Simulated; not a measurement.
Redistribution: C4H9Cl + CBr3F → C4H9F + CBr3Cl

Species: C4H9Cl (1-chlorobutane) `CCCCCl`, singlet; CBr3F (tribromofluoromethane) `FC(Br)(Br)Br`, singlet; C4H9F (1-fluorobutane) `CCCCF`, singlet; CBr3Cl `ClC(Br)(Br)Br`, singlet. The partners trade Cl for F; both sit on C, so the bond types are kept.

Shapes, held fixed at every level: PBE0-D4/def2-TZVP. Flexible molecules stand in one conformer, not always the lowest. Programs: an electronic-structure code. The zero-point and thermal change to 298 K, harmonic and unscaled (PBE0-D4/def2-TZVP), is 0.0 kJ/mol.

(1) Estimate ΔH(298 K) of this reaction.

Answers

(1) The highest level, CCSD(T)/def2-TZVPP, gives ΔH(298 K) = +28.9 kJ/mol; the levels span +23.0 to +38.9. The column of differences is taken from that level and isn't an error. No measured value is set beside it here. Relativity is left out for Br. Outer-core shells of Br are correlated, in sets that cover them unevenly.

```
               level                   kind  ΔH(298 K) (kJ/mol)  less CCSD(T)/def2-TZVPP
         HF/def2-SVP           Hartree–Fock               +32.6                     +3.7
    SPW92/def2-TZVPP                    LDA               +37.8                     +8.9
r2SCAN-D4/def2-TZVPP               meta-GGA               +38.9                    +10.0
   B2PLYP/def2-TZVPP          double hybrid               +30.4                     +1.5
      MP2/def2-TZVPP    perturbation theory               +23.0                     -5.9
    CCSD(T)/def2-SVP  coupled cluster or CI               +28.3                     -0.6
       CCSD/def2-SVP  coupled cluster or CI               +28.2                     -0.7
  CCSD(T)/def2-TZVPP  coupled cluster or CI               +28.9                      0.0
```

Cost: 24 timed runs behind this (inputs of 5 to 14 atoms) took 0.85 s to 5.5 min of wall time each (median 7 s), on 2 to 4 threads of various AMD EPYC, Arm Neoverse and Intel Xeon processors, plus one NVIDIA H100 GPU for 3 of the runs. The hosts and some GPUs were shared with other jobs. The program was a development build.
